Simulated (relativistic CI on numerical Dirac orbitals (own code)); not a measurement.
# One change at a time: Ac41+

Base calculation: Dirac-Coulomb-Breit CI, orbitals from a KLI potential per configuration, a model potential for QED, unscaled Slater integrals.

Configurations in the expansion (outside the closed core [Ar] 3d10): 4s²4p⁶4d¹⁰4f², 4s²4p⁶4d⁹4f³, 4s²4p⁶4d¹⁰4f5s, 4s²4p⁵4d¹⁰4f³, 4s²4p⁶4d¹⁰4f5p, 4s²4p⁶4d¹⁰5s², 4s4p⁶4d¹⁰4f³, 4s²4p⁶4d¹⁰5s5p, 4s²4p⁶4d¹⁰4f5d, 4s²4p⁶4d⁹4f²5s, 4s²4p⁶4d¹⁰5p², 4s²4p⁶4d¹⁰5s5d, 4s²4p⁶4d¹⁰4f5f, 4s²4p⁶4d⁹4f²5p, 4s²4p⁶4d¹⁰5p5d, 4s²4p⁶4d¹⁰4f5g, 4s²4p⁶4d¹⁰4f6s, 4s²4p⁶4d¹⁰5d², 4s²4p⁶4d¹⁰4f6p, 4s²4p⁵4d¹⁰4f²5s, 4s²4p⁶4d¹⁰4f6d, 4s²4p⁶4d¹⁰4f6f, 4s²4p⁶4d¹⁰4f7s, 4s4p⁶4d¹⁰4f5s², 4s²4p⁶4d¹⁰4f7p, 4s4p⁶4d¹⁰4f²5s, 4s4p⁶4d¹⁰4f5p², 4p⁶4d¹⁰4f⁴, 4p⁶4d⁹4f⁵, 4p⁵4d¹⁰4f⁵, 4p⁶4d¹⁰4f²5s², 4p⁶4d⁹4f³5s², 4p⁵4d¹⁰4f³5s², 4p⁶4d¹⁰4f5s²5p, 4p⁶4d¹⁰4f5s²5d. Double excitations out of closed p, d and f shells are left out; levels of such configurations are missing from the list, as are those of other unlisted configurations, and high levels can miss mixing partners. These lack a partner that the ground configuration has and come out too high: 4s²4p⁶4d⁹4f²5s, 4s²4p⁶4d⁹4f²5p, 4s²4p⁵4d¹⁰4f²5s.

Variants: (1) configuration mixing switched off. Shifts of the energy above 4s²4p⁶4d¹⁰4f² ³H4, in cm⁻¹, for the lowest level and the first level of each name with at least 55 % of one term (blank where a level changes its place among those of its configuration and J or its character, or is not in the variant):

```
            Level     Base   Δ(1)
4s²4p⁶4d¹⁰4f² ³H4        0      0
4s²4p⁶4d¹⁰4f² ³F2    33229  +1700
4s²4p⁶4d¹⁰4f² ³H5    93013     +6
4s²4p⁶4d¹⁰4f² ³F3   113235  +1125
4s²4p⁶4d¹⁰4f² ³P0   124240  +3682
4s²4p⁶4d¹⁰4f² ³H6   148225   +833
4s²4p⁶4d¹⁰4f² ³P1   185763  +3901
4s²4p⁶4d¹⁰4f² ³F4   212590   +539
4s²4p⁶4d¹⁰4f² ¹I6   219003  +1227
4s²4p⁶4d¹⁰4f² ¹S0   370487  +2556
4s²4p⁶4d⁹4f³ ⁵G°2  2208987  -1163
4s²4p⁶4d⁹4f³ ⁵D°0  2284234  -1552
```

At this charge energies of transitions that change n are usually good to better than 1 %, and those within a shell (Δn = 0) to a few per cent.

Ionisation energy from the two ground configurations alone: base 1884.16 eV. The NIST ASD value (theoretical) is 1900 eV.

LS names give the leading component of a level, which can be under half, so a name can repeat, a term be missing and a line seem to break the LS rules.

Cost: of two timed runs behind this, the shorter needed 7.6 s of wall time and the longer 7.8 s, on one thread of Arm Neoverse V1. The hosts were shared with other jobs.
